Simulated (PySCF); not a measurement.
Two species compared at the same levels of theory.

First species: C₃H₃Cl₂FSi.
SMILES: `C(#C[SiH2]Cl)[C@@H](Cl)F`

Second species: C7H13FSi.
Cartesian coordinates in Å at the GFN2-xTB level; atoms count from 1:
```xyz
22
C7H13FSi angstrom
C      0.4263   -1.7915   -0.0951
C      0.0567   -0.3352    0.0046
C     -1.2242    0.0439    0.1229
Si    -1.9075    1.8075    0.1493
C     -2.2928   -1.0080    0.2113
F     -3.4707   -0.4802    0.6912
C      1.1553    0.6523   -0.0032
C      2.3267    0.5447   -0.9475
C      2.5327    0.3266    0.5149
H      1.4531   -1.9249   -0.4199
H      0.3129   -2.2772    0.8756
H     -0.2231   -2.3056   -0.8022
H     -1.0229    2.7227   -0.5797
H     -3.1961    1.8189   -0.5384
H     -2.0479    2.2486    1.5380
H     -2.5294   -1.4342   -0.7732
H     -2.0253   -1.8174    0.9007
H      0.8184    1.6586    0.2021
H      2.6955    1.4565   -1.3915
H      2.3759   -0.3049   -1.6114
H      3.0414    1.0907    1.0829
H      2.7347   -0.6725    0.8677
```

Levels: PBE0/pcSseg-1 for dipole moment, HOMO energy, LUMO energy and HOMO–LUMO gap; GFN2-xTB for rotational constant A and rotational constant C. Geometries: GFN2-xTB. Each structure is a single optimised conformer of the isolated species, non-relativistic unless stated. Electronic properties by PySCF.

The conformers computed, where there is a choice (atom-mapped SMILES and torsion angles):
- `[CH3:1]/[C:2](=[C:3](/[SiH3:4])[CH2:5][F:6])[CH:7]1[CH2:8][CH2:9]1`: C2–C3–C5–F6 163°, C1–C2–C7–C8 43°

Which of the two has the higher HOMO–LUMO gap, and by how much?

The first: 7.41 eV against 6.49 eV, a difference of 0.92 eV.

Which has the higher rotational constant C?

The second: 0.640 GHz against 0.443 GHz, a difference of 0.197 GHz.

Which of the two has the higher LUMO energy, and by how much?

The second: -0.21 eV against -1.27 eV, a difference of 1.06 eV.

Which of the two has the higher rotational constant A, and by how much?

The first: 3.558 GHz against 2.256 GHz, a difference of 1.302 GHz.

Which has the higher dipole moment?

The second: 2.89 D against 1.05 D, a difference of 1.84 D.

Which of the two has the higher HOMO energy, and by how much?

The second: -6.70 eV against -8.68 eV, a difference of 1.98 eV.

On the first: The dipole matches unit charges of opposite sign 0.22 Å apart (1 e·Å = 4.8032 D). A dipole of 1.05 D is allowed in C1, and pure rotational transitions are dipole-allowed.

On the second: The dipole matches unit charges of opposite sign 0.60 Å apart (1 e·Å = 4.8032 D). A dipole of 2.89 D is allowed in C1, and pure rotational transitions are dipole-allowed. GFN2-xTB frequencies show an imaginary mode (45i cm⁻¹), so this geometry is no minimum at that level.

Timing: of two timed runs behind this (PBE0/pcSseg-1 NMR shielding; inputs of 10 to 22 atoms), the shorter took 31 s of wall time and the longer 1.8 min, on one thread of Arm Neoverse N1. The hosts were shared with other jobs.
